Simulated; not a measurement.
Reaction (ligand exchange at the Si–O bond): `[OH][Ga]([SH])[O][SiH3]` + `[SiH3]C[AsH2]` → `[SiH3]C[AsH][SiH3]` + `[OH][Ga]([OH])[SH]`

Gas-phase electronic energies from the program, PBE0-D4/def2-TZVP geometries. CCSD(T)/CBS is the MP2 limit (def2-TZVPP, def2-QZVPP) plus CCSD(T) − MP2 in def2-TZVPP, frozen cores. Functionals use def2-TZVPP. B3LYP here is the variant with VWN-RPA as its local correlation; programs differ in this. For As, Ga outer-core shells are correlated without core-valence functions, which leaves a few kJ/mol of doubt a bond. Scalar relativity is left out up to krypton. Each species was taken in one conformer, which may not be the lowest.

**Question.** Is it downhill or uphill in electronic energy at CCSD(T)/CBS, and by how much? (Best estimate.)

**Answer.** The program gave: Uphill: ΔE = +17.4 kcal/mol.

**Question.** What do these levels give: B3LYP-D4, PBE, MP2/def2-TZVPP, CCSD/def2-TZVPP, SCS-MP2/def2-QZVPP, CCSD/CBS(def2)? (Estimate.)

**Answer.** The calculation gave: B3LYP-D4 17.8, PBE 13.0, MP2/def2-TZVPP 17.9, CCSD/def2-TZVPP 19.0, SCS-MP2/def2-QZVPP 19.3, CCSD/CBS(def2) 18.3 kcal/mol.

Largest T1 diagnostic among the species: 0.014.

In def2-TZVPP, CCSD(T) changes the Hartree–Fock value by −5.7 kcal/mol (the triples alone add −0.9 kcal/mol) and MP2 changes it by −6.0 kcal/mol. From PBE to PBE0 (25 % exact exchange), in def2-TZVPP and without D4, ΔE moves by +1.7 kcal/mol.

Wall-clock times of runs on species here (7 to 13 atoms): PBE0-D4/def2-TZVPP single point (4 runs), 4.5 to 6 s each on 2 to 4 threads; CCSD(T)/def2-TZVPP single point (4 runs), 9 s to 6.6 min each on 2 to 4 threads, plus one NVIDIA H100 GPU for one of the runs. They ran on AMD EPYC 7R13 or Arm Neoverse V1. The hosts and some GPUs were shared, and the program was a development build.
